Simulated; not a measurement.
Reactions of C4H5ClO (`C=C(C)C(=O)Cl`).

Isolated molecules relaxed with PBE0-D4/def2-TZVP; ΔE leaves out vibrations. CCSD(T)/CBS is the MP2 limit (def2-TZVPP, def2-QZVPP) plus CCSD(T) − MP2 in def2-TZVPP, frozen cores. This one scheme is used for every species. Functionals use def2-TZVPP. B3LYP here is the variant with VWN-RPA as its local correlation; programs differ in this. def2 core potentials past Kr. For Br, Sn outer-core shells are correlated without core-valence functions, which leaves a few kJ/mol of doubt a bond. Scalar relativity is left out up to krypton. Each species was taken in one conformer, which may not be the lowest.

```tsv
reaction	CCSD(T)/CBS(def2) (kJ/mol)
`C=C(C)C(=O)Cl` + H₂ → `C=C(C)C=O` + HCl	-47
`C=C(C)C(=O)Cl` + NH₃ → `C=C(C)C(N)=O` + HCl	?
`C=C(C)C(=O)Cl` + `[OH][Sn][Br]` → `C[O][Sn][Br]` + `C=CC(=O)Cl`	56
`C=C(C)C(=O)Cl` + `OCO` → `CC(O)O` + `C=CC(=O)Cl`	-11
```

Fill in the missing values. (Estimate.)

The program gave: `C=C(C)C(=O)Cl` + NH₃ → `C=C(C)C(N)=O` + HCl: -41.1 kJ/mol.

Largest T1 diagnostic: 0.015, for `C=CC(=O)Cl`.

Wall-clock times of runs on species here: PBE0-D4/def2-TZVP vibrational analysis (10 runs), 0.15 s to 3.6 min each. They ran on 2 to 4 threads of various AMD EPYC and Arm Neoverse processors (where recorded). Some shared hosts; development build.
